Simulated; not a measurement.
Reaction (cleavage of the Si–Si bond): `[SiH3][SiH2]Cl` + `CCN` → `CCN[SiH2]Cl` + SiH₄

Computed with an electronic-structure code on PBE0-D4/def2-TZVP structures; ΔE is electronic, products minus reactants. CCSD(T)/CBS adds triple-zeta CCSD(T) − MP2 to the extrapolated MP2 energy (def2 sets, frozen cores). This one scheme is used for every species. DFT in def2-TZVPP. HSE06 is defined as in plane-wave codes. One conformer a species, not always the lowest.

| level | ΔE (kcal/mol) | difference from CCSD(T)/CBS |
| --- | --- | --- |
| revPBE-D4 | -13.8 | 3.3 |
| BLYP-D4 | -16.8 | 0.3 |
| r2SCANh-D4 | -16.1 | 1.0 |
| HSE06-D4 | -14.1 | 3.0 |
| PBE-QIDH | -16.4 | 0.7 |
| PBE | -12.2 | 4.9 |
| BLYP | -15.0 | 2.1 |
| HSE06 | -13.4 | 3.7 |
| BHLYP | -17.8 | -0.7 |
| CAM-B3LYP | -17.8 | -0.7 |
| RPA@PBE/def2-TZVPP | -17.4 | -0.3 |
| HF/def2-SVP | -19.2 | -2.1 |
| MP2/def2-SVP | -19.7 | -2.6 |
| CCSD(T)/def2-SVP | -17.9 | -0.8 |
| HF/def2-QZVPP | -19.3 | -2.2 |
| MP2/def2-QZVPP | -19.4 | -2.3 |
| CCSD(T)/CBS | -17.1 | 0 |

Largest T1 diagnostic among the species: 0.011.

The D4 term adds −1.3 kcal/mol with B3LYP and −0.8 kcal/mol with PBE0; it sums over pairs of atoms, weighted by their polarisabilities, and B3LYP, whose exchange is more repulsive, gets the larger term. From PBE to PBE0 (25 % exact exchange), in def2-TZVPP and without D4, ΔE moves by −1.2 kcal/mol. Leaving LDA and LC-ωPBE aside and taking each functional with its dispersion term where it has one, the values, not all of them listed here, spread over 5.4 kcal/mol, from CAM-B3LYP-D4 to PBE-D4. LDA lies −2.7 kcal/mol from PBE without D4.

B3LYP here is the variant with VWN-RPA as its local correlation; programs differ in this.

CCSD(T)/CBS has its own doubt, a few kJ/mol and more with outer-core shells, so smaller differences from it don't rank the levels.

Wall times of runs on species here (5 to 13 atoms): CCSD(T)/def2-SVP single point (4 runs), 0.15 to 4.4 s each on 2 to 4 threads; PBE0-D4/def2-TZVPP single point (4 runs), 0.45 to 3.2 s each on 2 to 4 threads; CCSD(T)/def2-QZVPP single point, 12 s on 2 threads; PBE0-D4/def2-TZVP vibrational analysis (4 runs), 9 s to 3 min each on 2 to 4 threads. The processor was Intel Xeon at 2.8 GHz (where recorded). Some hosts were shared, so the times are rough. The program was a development build.
